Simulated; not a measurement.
## Molecular dynamics of Si16H4CO

The input (input.yaml):

```yaml
accuracy: low
crystal:
  lattice:
    - [7.67918, 0.0, 0.0]
    - [3.83959, 6.650365, 0.0]
    - [0.0, 0.0, 19.418765]
  atoms:
    - { symbol: H, position: [0.1666667, 0.1666667, 0.0514966] }
    - { symbol: H, position: [0.6666667, 0.1666667, 0.0514966] }
    - { symbol: H, position: [0.1666667, 0.6666667, 0.0514966] }
    - { symbol: H, position: [0.6666667, 0.6666667, 0.0514966] }
    - { symbol: Si, position: [0.1666667, 0.1666667, 0.1287415] }
    - { symbol: Si, position: [0.6666667, 0.1666667, 0.1287415] }
    - { symbol: Si, position: [0.1666667, 0.6666667, 0.1287415] }
    - { symbol: Si, position: [0.6666667, 0.6666667, 0.1287415] }
    - { symbol: Si, position: [-0.1666667, 0.3333333, 0.1691021] }
    - { symbol: Si, position: [0.3333333, 0.3333333, 0.1691021] }
    - { symbol: Si, position: [-0.1666667, 0.8333333, 0.1691021] }
    - { symbol: Si, position: [0.3333333, 0.8333333, 0.1691021] }
    - { symbol: Si, position: [-0.1666667, 0.3333333, 0.2901838] }
    - { symbol: Si, position: [0.3333333, 0.3333333, 0.2901838] }
    - { symbol: Si, position: [-0.1666667, 0.8333333, 0.2901838] }
    - { symbol: Si, position: [0.3333333, 0.8333333, 0.2901838] }
    - { symbol: Si, position: [0.0, 0.0, 0.3305444] }
    - { symbol: Si, position: [0.5, 0.0, 0.3305444] }
    - { symbol: Si, position: [0.0, 0.5, 0.3305444] }
    - { symbol: Si, position: [0.5, 0.5, 0.3305444] }
    - { symbol: C, position: [0.8403966, 0.0779251, 0.5123843] }
    - { symbol: O, position: [0.8403966, 0.0779251, 0.5721203] }
basis:
  ecutwfc: 420.0
kpoints:
  mp_grid: { grid: [2, 2, 1] }
hamiltonian:
  xc: pbe
  dispersion: d3bj
  pseudopotentials: { kind: paw, paw: { folder: soft_1 } }
scf:
  occupations: { method: fermi_dirac, width: 0.02 }
  lower_state_search: "off"
md:
  timestep: 0.5
  n_steps: 120
  ensemble: nve
  initial_velocities: zero
  seed: 848098
  initial_site_velocities:
    - { site: 20, velocity: [0.0, 0.0, -0.0083] }
    - { site: 21, velocity: [0.0, 0.0, -0.0083] }
  constraints: [{ sites: [0, 1, 2, 3, 4, 5, 6, 7] }]
```

Command:

```bash
$ dft run input.yaml --threads 1 --pin off --max-ram 3072MiB --backend cpu --events-out ev --progress --plain --runs-dir out
```

It starts from an unrelaxed structure (largest force component 2.54 eV/Å).

Output, in part (step lines):

```
md step     0: t =     0.00 fs  T =    55.3 K  F+E_penalty+E_count = -11050.21316529 eV  E_kin = 0.099995 eV  conserved = -11050.11317035 eV  (22 SCF iters)
md step     1: t =     0.50 fs  T =    56.3 K  F+E_penalty+E_count = -11050.21499668 eV  E_kin = 0.101817 eV  conserved = -11050.11317943 eV  (7 SCF iters)
md step     2: t =     1.00 fs  T =    58.6 K  F+E_penalty+E_count = -11050.21920268 eV  E_kin = 0.105997 eV  conserved = -11050.11320539 eV  (9 SCF iters)
md step     3: t =     1.50 fs  T =    62.0 K  F+E_penalty+E_count = -11050.22537031 eV  E_kin = 0.112125 eV  conserved = -11050.11324554 eV  (9 SCF iters)
md step     4: t =     2.00 fs  T =    66.1 K  F+E_penalty+E_count = -11050.23286320 eV  E_kin = 0.119568 eV  conserved = -11050.11329544 eV  (9 SCF iters)
md step     5: t =     2.50 fs  T =    70.5 K  F+E_penalty+E_count = -11050.24089417 eV  E_kin = 0.127545 eV  conserved = -11050.11334910 eV  (3 SCF iters)
md step     6: t =     3.00 fs  T =    74.7 K  F+E_penalty+E_count = -11050.24862213 eV  E_kin = 0.135223 eV  conserved = -11050.11339940 eV  (2 SCF iters)
md step     7: t =     3.50 fs  T =    78.4 K  F+E_penalty+E_count = -11050.25526618 eV  E_kin = 0.141827 eV  conserved = -11050.11343874 eV  (3 SCF iters)
[... lines left out ...]
md step   120: t =    60.00 fs  T =   219.3 K  F+E_penalty+E_count = -11050.51020279 eV  E_kin = 0.396781 eV  conserved = -11050.11342184 eV  (9 SCF iters)
```

The steps, from the saved trajectory:

| time (fs) | T (K) | potential energy less start (eV) | conserved less start (meV/atom) |
| --- | --- | --- | --- |
| 0 | 55 | 0.000 | 0.00 |
| 2 | 66 | -0.020 | -0.01 |
| 4 | 81 | -0.047 | -0.01 |
| 6 | 82 | -0.049 | -0.01 |
| 8 | 87 | -0.057 | 0.00 |
| 10 | 110 | -0.099 | -0.01 |
| 12 | 130 | -0.136 | -0.01 |
| 14 | 134 | -0.142 | -0.01 |
| 16 | 141 | -0.155 | 0.00 |
| 18 | 161 | -0.192 | -0.01 |
| 20 | 177 | -0.220 | -0.01 |
| 22 | 173 | -0.214 | -0.01 |
| 24 | 172 | -0.212 | 0.00 |
| 26 | 186 | -0.236 | -0.01 |
| 28 | 189 | -0.243 | -0.01 |
| 30 | 178 | -0.222 | 0.00 |
| 32 | 173 | -0.212 | 0.00 |
| 34 | 181 | -0.228 | -0.01 |
| 36 | 184 | -0.233 | -0.01 |
| 38 | 171 | -0.210 | 0.00 |
| 40 | 168 | -0.205 | 0.00 |
| 42 | 181 | -0.227 | -0.01 |
| 44 | 184 | -0.232 | -0.01 |
| 46 | 175 | -0.217 | 0.00 |
| 48 | 178 | -0.221 | 0.00 |
| 50 | 193 | -0.250 | -0.01 |
| 52 | 201 | -0.264 | -0.01 |
| 54 | 195 | -0.252 | 0.00 |
| 56 | 199 | -0.260 | 0.00 |
| 58 | 216 | -0.291 | -0.01 |
| 60 | 219 | -0.297 | -0.01 |

All steps were run. The conserved energy stayed within 0.015 meV per atom of its start (net change -0.011 meV per atom), so the integration is sound. A run of 0.06 ps of so small a system gives no equilibrium averages. Limits of this set-up: coarse k mesh, slab without dipole correction, a typed lattice constant that wasn't relaxed here, low accuracy level.

Mean squared displacements from the first frame to the last: H 0.00 Å², Si 0.01 Å², C 0.35 Å², O 0.37 Å².

Last frame:

```xyz
22
Lattice="7.6792 0.0000 0.0000 3.8396 6.6504 0.0000 0.0000 0.0000 19.4188" Properties=species:S:1:pos:R:3
H 1.920 1.108 1.000
H 5.759 1.108 1.000
H 3.840 4.434 1.000
H 7.679 4.434 1.000
Si 1.920 1.108 2.500
Si 5.759 1.108 2.500
Si 3.840 4.434 2.500
Si 7.679 4.434 2.500
Si -0.003 2.206 3.311
Si 3.835 2.220 3.303
Si 1.928 5.550 3.311
Si 5.759 5.542 3.295
Si -0.002 2.229 5.681
Si 3.837 2.218 5.654
Si 1.908 5.538 5.682
Si 5.789 5.525 5.654
Si 0.013 -0.007 6.122
Si 3.843 0.011 6.233
Si 1.925 3.322 6.224
Si 5.752 3.317 6.233
C 6.647 0.577 9.370
O 6.793 0.496 10.506
```

Time of the run: 37 min on 1 thread of Intel(R) Xeon(R) Processor @ 2.50GHz (Skylake/Cascade Lake) (shared host), peak memory 1.2 GiB.
